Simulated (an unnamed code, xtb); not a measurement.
# Relative energy of two isomers of C3H8O2SSi

Structure I: `CS[SiH2]OC(C)=O`, a singlet. Structure II: `O[SiH](O)SC1CC1`, a singlet. Both are isolated molecules in the gas phase, relaxed with PBE0-D3(BJ)/def2-SVP, each in the lowest conformer that the search found.

Quicker runs give these differences E(II) − E(I): GFN2-xTB −5.6 kcal/mol; HF/STO-3G +26.5 kcal/mol (at GFN2-xTB geometries); r2SCAN-D4/def2-SVP −2.3 kcal/mol (at GFN2-xTB geometries).

Which of the two would you expect CCSD(T)/def2-SVP + ΔMP2/def2-TZVPP electronic energies to favour?

Structure II; the calculation gives E(II) − E(I) = −13.2 kcal/mol.

How the difference moves with the method:

| level | geometry | E(II) − E(I) (kcal/mol) | departure from the last row (kcal/mol) | job, with rough time for the two |
| --- | --- | --- | --- | --- |
| GFN2-xTB | GFN2-xTB | −5.6 | +7.6 | optimisation |
| HF/STO-3G | GFN2-xTB | +26.5 | +39.7 | single point, 0.3 s |
| r2SCAN-D4/def2-SVP | GFN2-xTB | −2.3 | +10.9 | single point, 3.4 s |
| PBE0-D3(BJ)/def2-SVP | PBE0-D3(BJ)/def2-SVP | −3.8 | +9.4 | optimisation, 50 s |
| HF/def2-SVP | PBE0-D3(BJ)/def2-SVP | +1.1 | +14.3 | part of the CCSD(T) run |
| MP2/def2-SVP | PBE0-D3(BJ)/def2-SVP | −6.6 | +6.6 | part of the CCSD(T) run |
| CCSD(T)/def2-SVP | PBE0-D3(BJ)/def2-SVP | −1.9 | +11.3 | single point |
| CCSD(T)/def2-SVP + ΔMP2/def2-TZVPP | PBE0-D3(BJ)/def2-SVP | −13.2 |  | single point, 65 s |

As drawn, II has 1 O–Si, 2 C–C, 2 O–H in place of 1 C–O, 1 C=O, 1 C–H, 1 Si–H. Structure I has no ring, II a 3-membered ring.

HF/STO-3G, HF/def2-SVP put the two in the other order. The largest departure from CCSD(T)/def2-SVP + ΔMP2/def2-TZVPP is that of HF/STO-3G, 39.7 kcal/mol. The last row adds to CCSD(T) the change of the MP2 difference between the two basis sets, here −11.3 kcal/mol, a large step that makes the value less sure.

With thermal terms from frequencies at re-optimised GFN2-xTB minima (ideal gas, soft modes damped towards free rotors, one conformer each, 298.15 K, 1 atm): the zero-point term adds +1.8 kcal/mol; ΔH is −11.9 and ΔG −10.3 kcal/mol.

The correlated steps freeze 15 core orbitals. Run with the unnamed code, xtb 6.7.1; the last row on 4 threads of Arm Neoverse V2 on a shared host.
